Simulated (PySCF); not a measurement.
Ga2H6, neutral, multiplicity 1. Atoms are numbered in the order given.

```xyz
8

Ga     0.0000     0.0000     1.3074
Ga     0.0000     0.0000    -1.3074
H      1.1770     0.0000     0.0000
H      0.0000     1.4119     1.9582
H      0.0000    -1.4119     1.9582
H     -1.1770     0.0000     0.0000
H      0.0000     1.4119    -1.9582
H      0.0000    -1.4119    -1.9582
```
Charge 0, spin multiplicity 1.

The structure is a stationary point at B3LYP-D3(BJ)/def2-TZVP. The isomer is the one that the SMILES or the coordinates give; other isomers of the formula were not compared.

The numbers are results of TDDFT-ωB97X/def2-SVPD (PySCF), not measurements.

Vertical excitations. Isolated molecule, no solvent. State labels are in the subgroup D2h.

```json
[
 {"state": "S1", "symmetry": "B1g", "energy (eV)": "6.70", "λ (nm)": "185", "f": "0.000", "main pairs": "HOMO→LUMO 93 %"},
 {"state": "S2", "symmetry": "B2g", "energy (eV)": "7.00", "λ (nm)": "177", "f": "0.000", "main pairs": "HOMO−1→LUMO 94 %"},
 {"state": "S3", "symmetry": "Au", "energy (eV)": "7.19", "λ (nm)": "172", "f": "0.000", "main pairs": "HOMO−2→LUMO 87 %"},
 {"state": "S4", "symmetry": "B1u", "energy (eV)": "7.69", "λ (nm)": "161", "f": "0.176", "main pairs": "HOMO−3→LUMO 93 %"},
 {"state": "S5", "symmetry": "B2u", "energy (eV)": "8.23", "λ (nm)": "151", "f": "0.239", "main pairs": "HOMO→LUMO+2 75 %"},
 {"state": "S6", "symmetry": "B3g", "energy (eV)": "8.36", "λ (nm)": "148", "f": "0.000", "main pairs": "HOMO→LUMO+1 62 %, HOMO−2→LUMO+2 29 %"},
 {"state": "S7", "symmetry": "B3g", "energy (eV)": "8.57", "λ (nm)": "145", "f": "0.000", "main pairs": "HOMO→LUMO+3 83 %"},
 {"state": "S8", "symmetry": "B1u", "energy (eV)": "8.71", "λ (nm)": "142", "f": "0.823", "main pairs": "HOMO−1→LUMO+2 73 %"},
 {"state": "S9", "symmetry": "B2g", "energy (eV)": "8.72", "λ (nm)": "142", "f": "0.000", "main pairs": "HOMO−3→LUMO+2 70 %, HOMO−3→LUMO+4 20 %"},
 {"state": "S10", "symmetry": "B3u", "energy (eV)": "8.80", "λ (nm)": "141", "f": "0.113", "main pairs": "HOMO−3→LUMO+1 54 %, HOMO−3→LUMO+3 15 %, HOMO−1→LUMO+6 14 %, HOMO−3→LUMO+8 9 %"},
 {"state": "T1", "symmetry": "B1g", "energy (eV)": "6.39", "λ (nm)": "194", "f": "0", "main pairs": "HOMO→LUMO 90 %"},
 {"state": "T2", "symmetry": "B1u", "energy (eV)": "6.62", "λ (nm)": "187", "f": "0", "main pairs": "HOMO−3→LUMO 89 %"},
 {"state": "T3", "symmetry": "B2g", "energy (eV)": "6.65", "λ (nm)": "186", "f": "0", "main pairs": "HOMO−1→LUMO 89 %"},
 {"state": "T4", "symmetry": "Au", "energy (eV)": "6.86", "λ (nm)": "181", "f": "0", "main pairs": "HOMO−2→LUMO 85 %"}
]
```
Triplets are in the Tamm–Dancoff approximation, which puts them higher than full response would, so one can lie above its singlet here.
